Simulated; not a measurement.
Values are calculated unless marked as measured or tabulated.
All-electron atom: Bk I in [Rn] 5f9 7s2. Level of theory: scalar-relativistic Kohn-Sham, exchange-only r2SCAN, spin-polarised, spherical densities, finite nucleus; open shells are filled with parallel spins first (spin-orbit coupling, left out, can overturn this in heavy ions); meta-GGA in the generalised Kohn-Sham scheme; Fermi nuclear charge, rms radius 5.82 fm (estimated from 0.836 A^(1/3) + 0.57 fm) (a radial shooting solver on a logarithmic mesh with Libxc functionals).

Local quantities along the radius. ELF = 1/(1 + alpha^2) is the electron localisation function; alpha = (tau - tau_W)/tau_unif compares the Pauli kinetic energy density with that of the uniform gas (summed over spins). tau is taken from the large components.

```
   r/bohr * ELF (the largest magnitude, 1, reaches the edge; | marks zero)
0.0005166 |                                                      *
0.0006063 |                                                      *
0.0007172 |                                                      *
0.0008416 |                                                      *
0.0009876 |                                                      *
 0.001159 |                                                      *
 0.001371 |                                                      *
 0.001609 |                                                      *
 0.001888 |                                                      *
 0.002233 |                                                      *
 0.002621 |                                                      *
 0.003076 |                                                      *
 0.003609 |                                                      *
  0.00427 |                                                      *
 0.005011 |                                                     *
  0.00588 |                                                     *
 0.006956 |                                                    *
 0.008162 |                                                 *
 0.009579 |                                            *
  0.01124 |                                    *
   0.0133 |                          *
   0.0156 |                   *
  0.01831 |                 *
  0.02166 |                     *
  0.02542 |                            *
  0.02983 |                                    *
  0.03501 |                                        *
  0.04141 |                                       *
   0.0486 |                                  *
  0.05703 |                         *
  0.06746 |                  *
  0.07917 |                     *
   0.0929 |                              *
    0.109 |                                     *
    0.129 |                                    *
   0.1513 |                           *
   0.1776 |                 *
   0.2101 |                    *
   0.2465 |                                *
   0.2893 |                                      *
   0.3395 |                                   *
   0.4016 |                       *
   0.4713 |               *
   0.5531 |                       *
   0.6543 |                                 *
   0.7678 |                                 *
    0.901 |                           *
    1.057 |                       *
    1.251 |                        *
    1.468 |                            *
    1.723 |                            *
    2.038 |                      *
    2.391 |            *
    2.806 |      *
    3.293 |       *
    3.895 |                 *
    4.571 |                                    *
    5.364 |                                              *
    6.346 |                                                *
    7.447 |                                               *
    8.739 |                                      *
    10.26 |            *
    12.13 *
    14.24 *
```

On this mesh the ELF has minima near r = 0.018, 0.067, 0.18, 0.47, 1.1, 2.8 bohr, which separate the shells, and maxima near 0.035 (0.74), 0.11 (0.69), 0.29 (0.71), 0.65 (0.63), 1.7 (0.53), 6.3 (0.90).

Run time: the run behind this needed 0.5 s of wall time on one thread of AMD EPYC 7R43. The host was shared with other jobs, which can slow a run.
